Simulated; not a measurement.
Es4+, configuration [Hg] 5f10 6p5 (not the ground configuration). All-electron calculation, scalar-relativistic Kohn-Sham, PBE, spin-polarised, spherical densities, finite nucleus; open shells are filled with parallel spins first (spin-orbit coupling, left out, can overturn this in heavy ions); Fermi nuclear charge, rms radius 5.85 fm (estimated from 0.836 A^(1/3) + 0.57 fm). Program: a radial shooting solver on a logarithmic mesh with Libxc functionals.

Radial electron density D(r) = 4 pi r^2 rho(r):

r (bohr),D(r) (e/bohr),spin D(r)
0.002507,86.58,-0.0000505
0.003371,109.5,0.000149
0.004496,130.0,0.000670
0.006044,144.0,0.00193
0.008062,146.2,0.00453
0.01075,137.5,0.00940
0.01446,127.8,0.0174
0.01928,135.1,0.0268
0.02592,166.9,0.0317
0.03457,196.6,0.0227
0.04611,189.0,0.00410
0.062,159.8,0.0215
0.08269,171.7,0.144
0.1112,193.8,0.411
0.1483,150.3,0.834
0.1978,125.5,1.27
0.2659,144.4,0.911
0.3546,97.79,0.0230
0.4768,52.90,0.942
0.636,49.07,3.30
0.855,33.88,4.54
1.14,19.31,4.06
1.521,10.14,2.39
2.045,3.248,0.738
2.727,0.5162,0.106
3.667,0.02933,0.00509
4.891,0.0005207,0.0000687

D(r) has 4 maxima, at r = 0.00732, 0.0381, 0.108, 0.260 bohr, and minima at 0.0153, 0.0672, 0.187 bohr, inside which lie 1.81, 10.75, 30.24 electrons.

Run time: the calculation behind this took 0.36 s of wall time on one thread (processor not recorded).
